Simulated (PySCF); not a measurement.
Isomers of C7H9N, one GFN2-xTB conformer each. Single-point energies are computed at PBE0/pcSseg-1 (PySCF, gas phase, no added dispersion term), electronic only.

```tsv
SMILES	GFN2-xTB relative energy (kcal/mol)
C=C[C@H](C)/C=C/C#N	54.6
CCc1cccnc1	0.6
CC=C1CC(C#N)C1	39.6
CN[C@]12C=C[C@H]1C=C2	74.0
Cc1ccccc1N	0.7
C=N[C@@H]1[C@@H]2C=CC[C@@H]21	38.4
N#CC=C1CCCC1	20.7
Cc1cccc(N)c1	0.0
```

Conformers: `[CH2:1]=[CH:2][C@H:3]([CH3:4])/[CH:5]=[CH:6]/[C:7]#[N:8]` with C1–C2–C3–C4 -122°, C2–C3–C5–C6 -116°; `[CH3:1][CH2:2][c:3]1[cH:4][cH:5][cH:6][n:7][cH:8]1` with C1–C2–C3–C4 -89°; `[CH3:1][NH:2][C@:3]12[CH:4]=[CH:5][C@H:6]1[CH:7]=[CH:8]2` with C1–N2–C3–C4 42°; `[CH2:1]=[N:2][C@@H:3]1[C@@H:4]2[CH:5]=[CH:6][CH2:7][C@H:8]12` with C1–N2–C3–C4 -145°; `[N:1]#[C:2][CH:3]=[C:4]1[CH2:5][CH2:6][CH2:7][CH2:8]1` with C3–C4–C5–C6 -168°, C4–C5–C6–C7 -31°, C5–C6–C7–C8 39°, C6–C7–C8–C4 -32°.

Q: What does PBE0/pcSseg-1 give for the same structures?

A: 
```json
{"SMILES": "Cc1ccccc1N", "PBE0/pcSseg-1 E (Eh)": "-326.49138", "PBE0/pcSseg-1 (kcal/mol)": "0.0", "GFN2-xTB (kcal/mol)": "0.7", "point group": "–"}
{"SMILES": "Cc1cccc(N)c1", "PBE0/pcSseg-1 E (Eh)": "-326.49108", "PBE0/pcSseg-1 (kcal/mol)": "0.2", "GFN2-xTB (kcal/mol)": "0.0", "point group": "–"}
{"SMILES": "CCc1cccnc1", "PBE0/pcSseg-1 E (Eh)": "-326.48006", "PBE0/pcSseg-1 (kcal/mol)": "7.1", "GFN2-xTB (kcal/mol)": "0.6", "point group": "C1"}
{"SMILES": "N#CC=C1CCCC1", "PBE0/pcSseg-1 E (Eh)": "-326.45479", "PBE0/pcSseg-1 (kcal/mol)": "23.0", "GFN2-xTB (kcal/mol)": "20.7", "point group": "C1"}
{"SMILES": "CC=C1CC(C#N)C1", "PBE0/pcSseg-1 E (Eh)": "-326.41875", "PBE0/pcSseg-1 (kcal/mol)": "45.6", "GFN2-xTB (kcal/mol)": "39.6", "point group": "C1"}
{"SMILES": "C=C[C@H](C)/C=C/C#N", "PBE0/pcSseg-1 E (Eh)": "-326.41569", "PBE0/pcSseg-1 (kcal/mol)": "47.5", "GFN2-xTB (kcal/mol)": "54.6", "point group": "C1"}
{"SMILES": "C=N[C@@H]1[C@@H]2C=CC[C@@H]21", "PBE0/pcSseg-1 E (Eh)": "-326.40151", "PBE0/pcSseg-1 (kcal/mol)": "56.4", "GFN2-xTB (kcal/mol)": "38.4", "point group": "–"}
{"SMILES": "CN[C@]12C=C[C@H]1C=C2", "PBE0/pcSseg-1 E (Eh)": "-326.34162", "PBE0/pcSseg-1 (kcal/mol)": "94.0", "GFN2-xTB (kcal/mol)": "74.0", "point group": "C1"}
```

GFN2-xTB puts Cc1cccc(N)c1 lowest instead; measured from each level's own lowest isomer, the values differ by up to 20.0 kcal/mol (CN[C@]12C=C[C@H]1C=C2: 74.0 against 94.0). As drawn, the lowest has an aromatic ring, which the highest lacks; the highest has a four-membered ring and a C=C bond outside aromatic rings, which the lowest lacks. Neighbours under 2.5 kcal/mol apart (Cc1ccccc1N and Cc1cccc(N)c1; CC=C1CC(C#N)C1 and C=C[C@H](C)/C=C/C#N) can change places with a better method, another conformer or zero-point energy.

Q: Which frontier levels, dipoles and rotational constants go with these structures?

A: 
| SMILES | HOMO (eV, PBE0/pcSseg-1) | LUMO (eV) | dipole (D) | A, B, C (MHz) |
| --- | --- | --- | --- | --- |
| Cc1ccccc1N | -5.81 | 0.17 | 1.84 | 3259, 2224, 1334 |
| Cc1cccc(N)c1 | -5.79 | 0.12 | 1.59 | 3688, 1818, 1228 |
| CCc1cccnc1 | -7.24 | -0.67 | 2.48 | 4684, 1521, 1265 |
| N#CC=C1CCCC1 | -7.50 | -1.22 | 4.99 | 5456, 1234, 1042 |
| CC=C1CC(C#N)C1 | -7.20 | -0.02 | 4.31 | 5864, 1055, 992.8 |
| C=C[C@H](C)/C=C/C#N | -7.83 | -1.45 | 4.77 | 4099, 956.0, 828.4 |
| C=N[C@@H]1[C@@H]2C=CC[C@@H]21 | -6.40 | -0.17 | 1.29 | 3886, 1776, 1736 |
| CN[C@]12C=C[C@H]1C=C2 | -6.23 | -0.41 | 0.96 | 3660, 2080, 1692 |

Time and hardware: 8 timed runs behind this (PBE0/pcSseg-1 NMR shielding; inputs of 17 atoms) needed 21 to 46 s of wall time each (median 26 s), on one thread of Arm Neoverse V1 (where recorded). Some hosts were shared with other jobs.
